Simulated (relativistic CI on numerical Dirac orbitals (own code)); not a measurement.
Ac18+: computed level list

These numbers are calculated, not measured: Dirac-Coulomb-Breit CI, KLI orbitals optimised for each configuration, a model potential for QED, unscaled Slater integrals (own radial code, finite nucleus).

Configuration list (outside the closed core [Kr] 4d10 4f14): 5s²5p⁶5d³, 5s²5p⁶5d²5f, 5s²5p⁵5d⁴, 5s²5p⁶5d²6s, 5s²5p⁶5d²5g, 5s5p⁶5d⁴, 5s²5p⁶5d²6p, 5s²5p⁶5d5f6s, 5s²5p⁶5d6s6p, 5s²5p⁶5d²6d, 5s²5p⁶5d5f², 5s²5p⁶5f³, 5s²5p⁶5f²6s, 5s²5p⁶5f²5g, 5s²5p⁶5f²6p, 5s²5p⁶5d6s², 5s²5p⁶5f6s², 5s²5p⁶5g6s², 5s²5p⁶6s²6p, 5s²5p⁶5d5f6p, 5s²5p⁶5f6s6p, 5s²5p⁶5f5g6p, 5s²5p⁶5f6p², 5s²5p⁶5d5g², 5s²5p⁶5f5g², 5s²5p⁶5g²6s, 5s²5p⁶5g³, 5s²5p⁶5g²6p, 5p⁶5d⁵, 5p⁵5d⁶. Double excitations out of closed p, d and f shells are left out; levels of such configurations are missing from the list, as are those of other unlisted configurations, and high levels can miss mixing partners. These lack a partner that the ground configuration has and come out too high: 5s²5p⁶5d²6d.

The lowest level is 5s²5p⁶5d³ ⁴F3/2, with 54 % of that term; Hund's rules for 5s²5p⁶5d³ give ⁴F with J = 3/2, in agreement.

```tsv
No.	Configuration	Term	J	E (cm⁻¹)	%	Landé g	jj configuration (%)
1	5s²5p⁶5d³	⁴F	3/2	0	54	0.665	5d3/2^3 (95)
2	5s²5p⁶5d³	⁴F	5/2	50103	86	1.052	5d3/2^2 5d5/2 (97)
3	5s²5p⁶5d³	⁴P	3/2	60759	40	1.227	5d3/2^2 5d5/2 (96)
4	5s²5p⁶5d³	⁴F	7/2	66757	45	1.076	5d3/2^2 5d5/2 (91)
5	5s²5p⁶5d³	⁴P	1/2	68746	61	1.893	5d3/2^2 5d5/2 (99)
6	5s²5p⁶5d³	²G	9/2	69928	43	1.069	5d3/2^2 5d5/2 (97)
7	5s²5p⁶5d³	⁴P	5/2	101223	55	1.363	5d3/2^2 5d5/2 (81)
8	5s²5p⁶5d³	⁴F	7/2	116829	54	1.084	5d3/2 5d5/2^2 (94)
9	5s²5p⁶5d³	⁴F	9/2	124077	53	1.139	5d3/2 5d5/2^2 (93)
10	5s²5p⁶5d³	⁴P	3/2	129771	41	1.140	5d3/2 5d5/2^2 (99)
11	5s²5p⁶5d³	²P	1/2	134317	61	1.440	5d3/2 5d5/2^2 (99)
12	5s²5p⁶5d³	²D	5/2	140746	52	1.198	5d3/2 5d5/2^2 (81)
13	5s²5p⁶5d³	²H	11/2	141934	100	1.090	5d3/2 5d5/2^2 (100)
14	5s²5p⁶5d³	²D	5/2	150137	42	1.110	5d3/2 5d5/2^2 (95)
15	5s²5p⁶5d³	²F	7/2	154895	84	1.106	5d3/2 5d5/2^2 (96)
16	5s²5p⁶5d³	²D	3/2	179236	57	1.016	5d3/2 5d5/2^2 (76)
17	5s²5p⁶5d³	²G	9/2	188695	54	1.141	5d5/2^3 (96)
18	5s²5p⁶5d³	²D	3/2	212274	66	1.010	5d5/2^3 (76)
19	5s²5p⁶5d³	²D	5/2	227677	64	1.157	5d5/2^3 (91)
20	5p⁵5d⁴(3P)	⁴P°	3/2	706014	22	1.578	5p3/2^3 5d3/2^4 (85)
21	5p⁵5d⁴(5D)	⁶D°	5/2	739724	39	1.555	5p3/2^3 5d3/2^3 5d5/2 (85)
22	5p⁵5d⁴(5D)	⁶D°	7/2	752611	40	1.427	5p3/2^3 5d3/2^3 5d5/2 (68)
23	5p⁵5d⁴(5D)	⁶D°	1/2	756976	31	2.040	5p3/2^3 5d3/2^3 5d5/2 (90)
24	5p⁵5d⁴(3F)	⁴F°	9/2	758298	29	1.326	5p3/2^3 5d3/2^3 5d5/2 (75)
25	5p⁵5d⁴(3P)	²D°	3/2	764264	26	1.236	5p3/2^3 5d3/2^3 5d5/2 (87)
26	5p⁵5d⁴(1G)	²G°	7/2	774248	23	1.068	5p3/2^3 5d3/2^3 5d5/2 (89)
27	5p⁵5d⁴(3F)	⁴G°	11/2	775438	37	1.226	5p3/2^3 5d3/2^3 5d5/2 (86)
28	5p⁵5d⁴(3F)	⁴D°	3/2	782779	24	1.518	5p3/2^3 5d3/2^3 5d5/2 (76)
29	5p⁵5d⁴(5D)	⁴F°	5/2	784079	32	1.048	5p3/2^3 5d3/2^3 5d5/2 (87)
30	5d²(3F)6s	⁴F	3/2	785612	80	0.488	5d3/2^2 6s (97)
```

Energies count from the lowest computed level; ° marks odd parity. Percentages are summed over parent terms; the parents shown are those of the largest component, closed shells are left out there. Filled j subshells are mostly left out of the jj labels.

The mean weight of the leading LS term, summed over parents, in these 30 levels is 50 %, and that of the leading jj configuration (from the same eigenvectors) 89 %, so jj coupling describes them better and the LS labels are nominal.

At this charge energies of transitions that change n are usually good to better than 1 %, and those within a shell (Δn = 0) to a few per cent. Terms inside the open d or f shell come out 10 to 20 % too wide with unscaled integrals.

LS names give the leading component of a level, which can be under half, so a name can repeat, a term be missing and a line seem to break the LS rules.

Timing: the run behind this took 4.9 s of wall time on one thread of Arm Neoverse N1. The host was shared with other jobs.
